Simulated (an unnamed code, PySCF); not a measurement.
Al(Me)(OH)2(SH2) (CH7AlO2S), SMILES S.[OH][Al]([OH])[CH3] (of its parts, which are bonded in the computed structure), neutral, multiplicity 1. Atoms are numbered in the order given.

```xyz
12

Al     0.5611     0.2741     0.1283
C      1.7500    -0.1476    -1.3558
H      1.9878    -1.2251    -1.3753
H      2.7126     0.3874    -1.2754
H      1.3191     0.1098    -2.3384
O      0.7573    -0.5478     1.6502
H      0.7965    -0.0529     2.4743
O     -0.2825     1.7710     0.2948
H     -0.2610     2.4781    -0.3549
S     -1.4897    -1.3397    -0.2893
H     -1.0124    -1.6153     0.9575
H     -2.2927    -0.3564     0.1793
```
Charge 0, spin multiplicity 1.

Geometry optimised at r2SCAN-D4/def2-SVP. The structure was generated by enumeration; whether it is a known compound was not checked. The values are those of a single conformer.

Two levels are set side by side: PBE-D3(BJ)/def2-SVP (unnamed code) and r2SCAN-D4/def2-SVP (unnamed code). Each level has its own optimised geometry; the coordinates shown are those of the second. Frequencies come from the Hessian of PySCF at each geometry. Differences are taken from unrounded values.

```csv
quantity,r2SCAN-D4,PBE-D3(BJ),PBE-D3(BJ) minus r2SCAN-D4
mean bond length (Å),1.455,1.468,0.013
bond Al1–C2 (Å),1.948,1.954,0.007
bond Al1–O6 (Å),1.741,1.780,0.039
bond Al1–O8 (Å),1.726,1.738,0.012
bond Al1–S10 (Å),2.643,2.624,-0.019
bond C2–H3 (Å),1.104,1.110,0.006
bond C2–H4 (Å),1.104,1.111,0.007
bond C2–H5 (Å),1.103,1.110,0.006
bond O6–H7 (Å),0.962,0.972,0.010
bond O8–H9 (Å),0.960,0.969,0.009
bond S10–H11 (Å),1.363,1.414,0.051
bond S10–H12 (Å),1.353,1.363,0.010
highest harmonic wavenumber (cm⁻¹),3936,3814,-122
mean harmonic wavenumber (cm⁻¹),1165,1145,-21
zero-point energy (kcal/mol),49.97,49.09,-0.88
```
